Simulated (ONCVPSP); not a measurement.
## Scattering properties, ONCV potential for hydrogen

| Quantity | Value |
| --- | --- |
| Element | hydrogen |
| Generator | ONCVPSP 4.0.1 |
| Type | optimised norm-conserving Vanderbilt (ONCV) |
| Functional | PBE |
| Relativity | scalar-relativistic |
| Frozen core | none |
| Valence charge | 1 |
| Reference configuration | 1s0.5 (charge +0.5) |
| Partial waves | 1s: rc 1.35 bohr, ncon 4, nbas 7, qcut 11.7 1/bohr, 2 projectors, debl 3.3 Ha; p scattering state at 0.04 Ha: rc 1.25 bohr, ncon 4, nbas 7, qcut 6.8 1/bohr, 2 projectors, debl 3.7 Ha |
| Local potential | polynomial inside 0.95 bohr (lpopt 3, dvloc0 3 Ha) |
| Core correction | none |

The phase is arctan(r·R′/R) of the radial function R(r), unwrapped; energies in Ha, scanned from -2 to 5 Ha. A pole is an energy at which the radial function vanishes at the test radius. The pseudo phase is shifted by a multiple of π to meet the all-electron one at the reference energy, and phase errors are pseudo minus all-electron; the curves can meet again beyond the range given. Levels narrower than the energy grid can be missing from the lists of poles.

```json
{"channel": "s", "radius (bohr)": "1.37", "reference energy (Ha)": "-0.47", "poles, all-electron": "0.69", "poles, pseudo": "0.69", "unbroken range about the reference energy with phases within 0.05 rad": "the whole range", "phase error 1 Ha above the reference energy (rad)": "+0.000"}
{"channel": "p", "radius (bohr)": "1.27", "reference energy (Ha)": "0.04", "poles, all-electron": "4.81", "poles, pseudo": "4.81", "unbroken range about the reference energy with phases within 0.05 rad": "the whole range", "phase error 1 Ha above the reference energy (rad)": "-0.000"}
```

Phases in the s channel:

```json
{"E (Ha)": "-1.98", "all-electron": "0.786", "pseudo": "0.786"}
{"E (Ha)": "-1.80", "all-electron": "0.687", "pseudo": "0.687"}
{"E (Ha)": "-1.62", "all-electron": "0.559", "pseudo": "0.559"}
{"E (Ha)": "-1.44", "all-electron": "0.389", "pseudo": "0.389"}
{"E (Ha)": "-1.26", "all-electron": "0.169", "pseudo": "0.169"}
{"E (Ha)": "-1.08", "all-electron": "-0.101", "pseudo": "-0.101"}
{"E (Ha)": "-0.90", "all-electron": "-0.394", "pseudo": "-0.393"}
{"E (Ha)": "-0.72", "all-electron": "-0.666", "pseudo": "-0.666"}
{"E (Ha)": "-0.54", "all-electron": "-0.891", "pseudo": "-0.891"}
{"E (Ha)": "-0.36", "all-electron": "-1.067", "pseudo": "-1.067"}
{"E (Ha)": "-0.18", "all-electron": "-1.202", "pseudo": "-1.202"}
{"E (Ha)": "0.00", "all-electron": "-1.307", "pseudo": "-1.307"}
{"E (Ha)": "0.18", "all-electron": "-1.392", "pseudo": "-1.392"}
{"E (Ha)": "0.36", "all-electron": "-1.463", "pseudo": "-1.463"}
{"E (Ha)": "0.54", "all-electron": "-1.524", "pseudo": "-1.524"}
{"E (Ha)": "0.72", "all-electron": "-1.578", "pseudo": "-1.578"}
{"E (Ha)": "0.90", "all-electron": "-1.629", "pseudo": "-1.629"}
{"E (Ha)": "1.08", "all-electron": "-1.677", "pseudo": "-1.677"}
{"E (Ha)": "1.26", "all-electron": "-1.725", "pseudo": "-1.725"}
{"E (Ha)": "1.44", "all-electron": "-1.775", "pseudo": "-1.775"}
{"E (Ha)": "1.62", "all-electron": "-1.829", "pseudo": "-1.829"}
{"E (Ha)": "1.80", "all-electron": "-1.888", "pseudo": "-1.888"}
{"E (Ha)": "1.98", "all-electron": "-1.956", "pseudo": "-1.956"}
{"E (Ha)": "2.16", "all-electron": "-2.038", "pseudo": "-2.038"}
{"E (Ha)": "2.34", "all-electron": "-2.140", "pseudo": "-2.140"}
{"E (Ha)": "2.52", "all-electron": "-2.269", "pseudo": "-2.269"}
{"E (Ha)": "2.70", "all-electron": "-2.439", "pseudo": "-2.439"}
{"E (Ha)": "2.88", "all-electron": "-2.660", "pseudo": "-2.660"}
{"E (Ha)": "3.06", "all-electron": "-2.933", "pseudo": "-2.933"}
{"E (Ha)": "3.24", "all-electron": "-3.234", "pseudo": "-3.234"}
{"E (Ha)": "3.42", "all-electron": "-3.517", "pseudo": "-3.517"}
{"E (Ha)": "3.60", "all-electron": "-3.751", "pseudo": "-3.750"}
{"E (Ha)": "3.78", "all-electron": "-3.929", "pseudo": "-3.929"}
{"E (Ha)": "3.96", "all-electron": "-4.064", "pseudo": "-4.063"}
{"E (Ha)": "4.14", "all-electron": "-4.166", "pseudo": "-4.166"}
{"E (Ha)": "4.32", "all-electron": "-4.245", "pseudo": "-4.245"}
{"E (Ha)": "4.50", "all-electron": "-4.309", "pseudo": "-4.308"}
{"E (Ha)": "4.68", "all-electron": "-4.360", "pseudo": "-4.359"}
{"E (Ha)": "4.86", "all-electron": "-4.402", "pseudo": "-4.402"}
```

Cost: the ONCVPSP run behind this took 1.4 s of wall time on one thread (processor not recorded).
